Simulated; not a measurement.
Values are calculated unless marked as measured or tabulated.
Ionisation ladder of zirconium, from Zr I to Zr XXII. Each ion is in the ground configuration listed by NIST, and IE = E(next ion) - E(this ion). Level of theory: Dirac Kohn-Sham, relativistic LDA (MacDonald-Vosko exchange, VWN5 correlation), spin-unpolarised, spherical densities, finite nucleus; open shells fill j = l - 1/2 first; Fermi nuclear charge, rms radius 4.2694 fm (a radial shooting solver on a logarithmic mesh with Libxc functionals).

\begin{tabular}{lrrrrrrrr}
species & configuration & IE, Delta-SCF (eV) & -e(HOMO) (eV) & HOMO & <r> HOMO (bohr) & IE, NIST (eV) & kind & error (eV) \\ \hline
Zr I & [Kr] 4d2 5s2 & 7.317 & 3.796 & 4d3/2 & 2.28 & 6.634 & exp. & +0.683 \\
Zr II & [Kr] 4d2 5s1 & 13.197 & 10.183 & 5s1/2 & 3.40 & 13.130 & exp. & +0.067 \\
Zr III & [Kr] 4d2 & 22.910 & 17.580 & 4d3/2 & 2.00 & 23.170 & semi-emp. & -0.260 \\
Zr IV & [Kr] 4d1 & 34.513 & 28.490 & 4d3/2 & 1.82 & 34.418 & exp. & +0.095 \\
Zr V & [Kr] & 80.403 & 72.268 & 4p3/2 & 1.32 & 80.35 & semi-emp. & +0.055 \\
Zr VI & [Ar] 3d10 4s2 4p5 & 97.132 & 88.656 & 4p3/2 & 1.29 & 96.38 & semi-emp. & +0.752 \\
Zr VII & [Ar] 3d10 4s2 4p4 & 114.50 & 105.71 & 4p3/2 & 1.25 & 112 & theory & +2.5 \\
Zr VIII & [Ar] 3d10 4s2 4p3 & 132.45 & 123.38 & 4p3/2 & 1.22 & 133.7 & semi-emp. & -1.3 \\
Zr IX & [Ar] 3d10 4s2 4p2 & 153.56 & 144.10 & 4p1/2 & 1.18 & 153 & theory & +0.6 \\
Zr X & [Ar] 3d10 4s2 4p1 & 172.76 & 163.10 & 4p1/2 & 1.15 & 172.02 & semi-emp. & +0.7 \\
Zr XI & [Ar] 3d10 4s2 & 217.14 & 206.87 & 4s1/2 & 1.07 & 214.9 & semi-emp. & +2.2 \\
Zr XII & [Ar] 3d10 4s1 & 237.48 & 227.41 & 4s1/2 & 1.06 & 236.25 & exp. & +1.2 \\
Zr XIII & [Ar] 3d10 & 427.07 & 403.61 & 3d5/2 & 0.442 & 426 & theory & +1.1 \\
Zr XIV & [Ar] 3d9 & 475.14 & 450.82 & 3d5/2 & 0.432 & 470 & theory & +5.1 \\
Zr XV & [Ar] 3d8 & 524.93 & 499.75 & 3d5/2 & 0.423 & 520 & theory & +4.9 \\
Zr XVI & [Ar] 3d7 & 576.39 & 550.38 & 3d5/2 & 0.414 & 573 & theory & +3.4 \\
Zr XVII & [Ar] 3d6 & 629.49 & 602.67 & 3d5/2 & 0.406 & 622 & theory & +7.5 \\
Zr XVIII & [Ar] 3d5 & 684.21 & 656.59 & 3d5/2 & 0.398 & 690 & theory & -5.8 \\
Zr XIX & [Ar] 3d4 & 744.04 & 715.49 & 3d3/2 & 0.388 & 745 & theory & -1.0 \\
Zr XX & [Ar] 3d3 & 802.19 & 772.86 & 3d3/2 & 0.381 & 803 & theory & -0.8 \\
Zr XXI & [Ar] 3d2 & 861.87 & 831.78 & 3d3/2 & 0.374 & 863 & theory & -1.1 \\
Zr XXII & [Ar] 3d1 & 923.05 & 892.22 & 3d3/2 & 0.368 & 922 & theory & +1.0 \\
\end{tabular}

Reference values: NIST Atomic Spectra Database (exp. = measured, semi-emp. = semi-empirical, theory = theoretical value adopted there). Errors are taken from the NIST values before rounding. The ionisation energy per charge of the ion left behind rises most, in proportion, at Zr V ([Kr]), from 8.628 to 16.081 eV. Against the entries that are not theoretical the mean signed error is +1.2 % and the largest +10.3 %. Spin polarisation and multiplet splitting are left out, so open shells lie too high by an amount that depends on their filling.

Beside tabulated values, note that spin-unpolarised runs miss the spin-polarisation part of the exchange energy of open shells.

Time and hardware: 23 timed runs behind this needed 0.06 to 0.11 s of wall time each (median 0.07 s), on one thread (processor not recorded).
